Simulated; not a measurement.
Consider the redistribution: `[AlH]1[SiH2][S]1` + `[CH3][Ge]([NH2])([NH2])[NH2]` → `[NH2][Al]1[SiH2][S]1` + `[CH3][GeH]([NH2])[NH2]`.

Computed with an electronic-structure code on PBE0-D4/def2-TZVP structures; ΔE is electronic, products minus reactants. CCSD(T)/CBS is the MP2 limit (def2-TZVPP, def2-QZVPP) plus CCSD(T) − MP2 in def2-TZVPP, frozen cores. Functionals use def2-TZVPP. B3LYP here is the variant with VWN-RPA as its local correlation; programs differ in this. For Ge outer-core shells are correlated without core-valence functions, which leaves a few kJ/mol of doubt a bond. Scalar relativity is left out up to krypton. Each species was taken in one conformer, which may not be the lowest.

(1) Is it downhill or uphill in electronic energy at CCSD(T)/CBS, and by how much? (Estimate.)

(2) What do these levels give: r2SCAN-D4, PBE0-D4, B3LYP-D4, ωB97X-V, B2PLYP, PBE, CCSD/def2-TZVPP, CCSD(T)/def2-TZVPP, HF/def2-QZVPP, MP2/def2-QZVPP, SCS-MP2/def2-QZVPP, HF/CBS(def2)? (Best estimate.)

Largest T1 diagnostic among the species: 0.015.

## Answers

(1) Computed: Downhill: ΔE = -0.63 eV.

(2) The program gave: r2SCAN-D4 -0.67, PBE0-D4 -0.63, B3LYP-D4 -0.66, ωB97X-V -0.63, B2PLYP -0.67, PBE -0.66, CCSD/def2-TZVPP -0.62, CCSD(T)/def2-TZVPP -0.60, HF/def2-QZVPP -0.65, MP2/def2-QZVPP -0.64, SCS-MP2/def2-QZVPP -0.64, HF/CBS(def2) -0.65 eV.

The D4 term adds +0.04 eV with B3LYP and +0.02 eV with PBE0; it sums over pairs of atoms, weighted by their polarisabilities, and B3LYP, whose exchange is more repulsive, gets the larger term.

Wall times of runs on species here (6 to 14 atoms): PBE0-D4/def2-TZVPP single point (4 runs), 2.6 to 8 s each on 2 to 4 threads, plus one NVIDIA H100 GPU for one of the runs; PBE0-D4/def2-TZVP vibrational analysis (2 runs), 59 s to 2.2 min each on 2 threads. They ran on various AMD EPYC, Arm Neoverse and Intel Xeon processors. The hosts and some GPUs were shared with other jobs. The program was a development build.
